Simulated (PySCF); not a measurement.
Static response to an electric field

C3H6GeO3.
Atom-mapped SMILES: `[CH3:1][C:2](=[O:3])[GeH2:4][C:5](=[O:6])[OH:7]` (hydrogens: H8, H9, H10 on C1; H11, H12 on Ge4; H13 on O7)

Structure used (PBE0-D3(BJ)/def2-SVP), in Å, numbered top down from 1:
```
atom  x, y, z in Å
C1    -1.8801    0.2665    0.7310
C2    -1.3555   -0.4426   -0.4829
O3    -2.0061   -0.6466   -1.4752
Ge4    0.5648   -1.0453   -0.4377
C5     1.6250    0.5995   -0.0410
O6     1.2542    1.4436    0.7337
O7     2.7793    0.6840   -0.7067
H8    -1.1856    1.0738    1.0151
H9    -1.9070   -0.4393    1.5779
H10   -2.8899    0.6551    0.5377
H11    0.8333   -2.0001    0.7407
H12    0.9679   -1.6811   -1.7716
H13    3.2052    1.5159   -0.4313
```

Level: wB97X-D/def2-SVPD (PySCF), static field, nuclei fixed, core orbitals frozen in the response. The polarisability tensor in these axes (au):

```
x   90.64  1.43 -1.07
y    1.43 73.33  7.56
z   -1.07  7.56 71.94
```

Problem. Give the principal values, the mean and the anisotropy Δα = √{½[(α1 − α2)² + (α2 − α3)² + (α1 − α3)²]}.

Solution. Principal values 64.92, 80.22 and 90.77 au; mean 78.64 au = 11.65 Å³ = 12.97 × 10⁻⁴⁰ C²·m²/J; Δα = 22.51 au (29 % of the mean).

Problem. What is the dipole moment, and where does it point?

Solution. (1.73, -0.08, 1.35) D, 2.20 D in size, pointing from the negative to the positive side. Measured along this direction, the outermost atoms are O3 at the negative end and H13 at the positive end.

Problem. Form Σ f/ω² (atomic units) for the 10 lowest TDDFT singlets, given as eV and f, and set it beside the mean polarisability, which is this sum over all singlets: 3.68, 0.0022; 5.22, 0.0062; 5.97, 0.0258; 6.74, 0.0232; 6.87, 0.0980; 7.07, 0.0841; 7.37, 0.1474; 7.60, 0.0867; 7.71, 0.0376; 7.81, 0.0157.

Solution. They add up to 7.77 au, 9.9 % of the 78.64 au; the largest single term is 2.01 au, from the state at 7.37 eV. Terms in order: 0.12, 0.17, 0.53, 0.38, 1.54, 1.25, 2.01, 1.11, 0.47, 0.19 au. Higher excitations give the rest. The strengths listed sum to 0.527.

Problem. Find the Langevin capture rate constant for NH4+ (18.034 u) meeting this molecule (163.953 u), k = 2.342 × 10⁻⁹ cm³/s × √(α in Å³ / reduced mass in u).

Solution. The reduced mass is 16.25 u, so k = 1.98 × 10⁻⁹ cm³/s. The formula leaves out the permanent dipole, which adds to the capture rate.

Problem. What depolarisation ratio follows for Rayleigh scattering of linearly polarised light, taking the static tensor?

Solution. ρ = 3Δα²/(45ᾱ² + 4Δα²) = 1520.2/(278287 + 2027.0) = 0.00542.

One conformer (not necessarily the lowest) at the PBE0-D3(BJ)/def2-SVP geometry, without solvent, vibrations or thermal averaging. The calculation is non-relativistic, for germanium too.

Timing: the TDDFT wB97X-D/def2-SVPD run behind this (13 atoms in its input) needed 2.6 min on one thread of Arm Neoverse V2, with a peak memory of 1.1 GiB. The host was shared, so the time is rough.
